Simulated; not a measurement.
Reactions of ClH7OSi3 (`O[SiH2][SiH]([SiH3])Cl`).

Program: an electronic-structure code. Geometries: PBE0-D4/def2-TZVP. ΔE: electronic, gas phase. CCSD(T)/CBS is the MP2 limit (def2-TZVPP, def2-QZVPP) plus CCSD(T) − MP2 in def2-TZVPP, frozen cores. This one scheme is used for every species. DFT in def2-TZVPP. One conformer a species, not always the lowest.

| reaction | CCSD(T)/CBS(def2) (kJ/mol) |
| --- | --- |
| `O[SiH2][SiH]([SiH3])Cl` + `[CH3][Al]([OH])[SiH3]` → `[CH3][Al]([SiH3])[O][SiH3]` + `O[SiH2][SiH2]Cl` | ? |
| `O[SiH2][SiH]([SiH3])Cl` + H₂O → `O[SiH2][SiH](O)[SiH3]` + HCl | 23 |
| `O[SiH2][SiH]([SiH3])Cl` + H₂S → `O[SiH2][SiH]([SiH3])S` + HCl | 33 |
| `O[SiH2][SiH]([SiH3])Cl` + `CCB(O)O` → `CCB(O)O[SiH3]` + `O[SiH2][SiH2]Cl` | -81 |
| `O[SiH2][SiH]([SiH3])Cl` → `O[SiH]` + `[SiH3][SiH2]Cl` | 183 |
| `O[SiH2][SiH]([SiH3])Cl` + `N=C(N)S` → `N=C(S)N[SiH2]O` + `[SiH3][SiH2]Cl` | -61 |
| `O[SiH2][SiH]([SiH3])Cl` + `C=N` → `C=N[SiH]([SiH3])Cl` + `O[SiH3]` | -50 |
| `O[SiH2][SiH]([SiH3])Cl` → `O[SiH2][SiH2]Cl` + `[SiH2]` | ? |
| `O[SiH2][SiH]([SiH3])Cl` + `CNC` → `CN(C)[SiH]([SiH3])Cl` + `O[SiH3]` | -67 |
| `O[SiH2][SiH]([SiH3])Cl` + H–F → `O[SiH2][SiH](F)Cl` + SiH₄ | ? |

Fill in the missing values. (Estimate.)

Computed: `O[SiH2][SiH]([SiH3])Cl` + `[CH3][Al]([OH])[SiH3]` → `[CH3][Al]([SiH3])[O][SiH3]` + `O[SiH2][SiH2]Cl`: -101.7 kJ/mol; `O[SiH2][SiH]([SiH3])Cl` → `O[SiH2][SiH2]Cl` + `[SiH2]`: +242.4 kJ/mol; `O[SiH2][SiH]([SiH3])Cl` + H–F → `O[SiH2][SiH](F)Cl` + SiH₄: -125.9 kJ/mol.

Largest T1 diagnostic: 0.016, for `O[SiH]`.

Wall-clock times of runs on species here (2 to 16 atoms): PBE0-D4/def2-TZVPP single point (24 runs), 0.15 to 22 s each on 2 to 8 threads, plus one NVIDIA H100 GPU for 2 of the runs; MP2/def2-QZVPP single point (16 runs), 4.1 to 73 s each on 2 to 8 threads, plus one NVIDIA H100 GPU for 2 of the runs. They ran on various AMD EPYC, Arm Neoverse and Intel Xeon processors (where recorded). Some hosts and some GPUs were shared, so the times are rough. The program was a development build.
